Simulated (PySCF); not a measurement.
## Radial density of Hs⁹⁷⁺ (hassium, charge +97)

UHF, [Ne] 3s1, 2S determinant. All numbers are calculated (PySCF 2.14, no relativity, point nucleus, in an even-tempered Gaussian basis (16 s from 42 bohr⁻², ratio 2.5; 10 p from 55 bohr⁻², ratio 2.5; 4 d from 200 bohr⁻², ratio 2.7; 4 f from 290 bohr⁻², ratio 2.7)).

| r (bohr) | 4πr²ρ (e/bohr) | 4πr²(ρα − ρβ) |
| --- | --- | --- |
| 0.000205 | 0.4545 | 0.0066 |
| 0.000345 | 1.247 | 0.0181 |
| 0.000580 | 3.355 | 0.0487 |
| 0.000975 | 8.715 | 0.1263 |
| 0.00164 | 21.36 | 0.3076 |
| 0.00276 | 47.47 | 0.6710 |
| 0.00464 | 89.64 | 1.1933 |
| 0.00780 | 129.9 | 1.3944 |
| 0.0131 | 130.0 | 0.4904 |
| 0.0221 | 117.2 | 0.4126 |
| 0.0371 | 158.5 | 3.7129 |
| 0.0625 | 102.8 | 0.3097 |
| 0.105 | 19.26 | 8.0297 |
| 0.177 | 4.920 | 4.8493 |
| 0.297 | 0.09072 | 0.0907 |

A non-relativistic calculation at this Z misses sizeable relativistic shifts. Spin-orbit coupling, which splits the p, d and f shells strongly at this Z, is absent.
